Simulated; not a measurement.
Ideal-gas functions of BrH5OSi2, SMILES `[SiH3]O[SiH2]Br` at 800 K and 1 bar, from a frequency run at PBE0-D4/def2-TZVP.

Molar mass 157.12 g/mol, point group C1 (symmetry number 1), electronic degeneracy 1, moments of inertia 93.748, 416.082, 496.768 u Å². Harmonic wavenumbers (cm⁻¹, unscaled): 22, 48, 64, 242, 425, 601, 617, 719, 729, 741, 878, 954, 954, 958, 988, 1131, 2232, 2243, 2251, 2256, 2271.

Use S(trans) = R[1.5 ln M + 2.5 ln T − 1.1517]; rotational temperatures θ = 24.2544 K / I; S(rot) = R[ln(√π/σ · √(T³/θAθBθC)) + 1.5]; for each mode x = 1.438777 ν̃/T, S = R[x/(eˣ − 1) − ln(1 − e⁻ˣ)] and H = RT x/(eˣ − 1); 1 cm⁻¹ = 0.0119627 kJ/mol; R = 8.31446 J/(mol·K).

Task: By hand: the entropy, in J/(mol·K).

Result: Translation 192.4. Rotation: θ = 0.2587, 0.0583, 0.0488 K, giving 130.6. Vibration, mode by mode: 35.17, 28.68, 26.29, 15.30, 10.75, 8.06, 7.86, 6.73, 6.63, 6.52, 5.33, 4.78, 4.78, 4.75, 4.55, 3.71, 0.77, 0.75, 0.74, 0.74, 0.72, in all 183.6. Electronic 0.0. Sum 506.6 J/(mol·K).

Task: By hand: H − E and G − E in kJ/mol, counted from the electronic energy.

Result: Zero-point energy ½ × 21324 × 0.0119627 = 127.5; thermal vibration 62.9; translation, rotation and pV give 4 RT = 26.6. H − E = 217.0 kJ/mol, and G − E = 217.0 − 800 × 506.6/1000 = -188.3 kJ/mol.

Vibration gives 36 % of the entropy, 90.1 J/(mol·K) of it from the modes under 150 cm⁻¹: soft modes count most, and the harmonic formula is weakest for them. The sum counts one conformer and one mirror image; others add a mixing term.

Wall times of runs on this molecule (9 atoms): PBE0-D4/def2-TZVP relaxation, 25 s; PBE0-D4/def2-TZVP vibrational analysis, 53 s. They ran on one NVIDIA H100 GPU, with 2 threads of AMD EPYC 7R13. The hosts and some GPUs were shared with other jobs. The program was a development build.
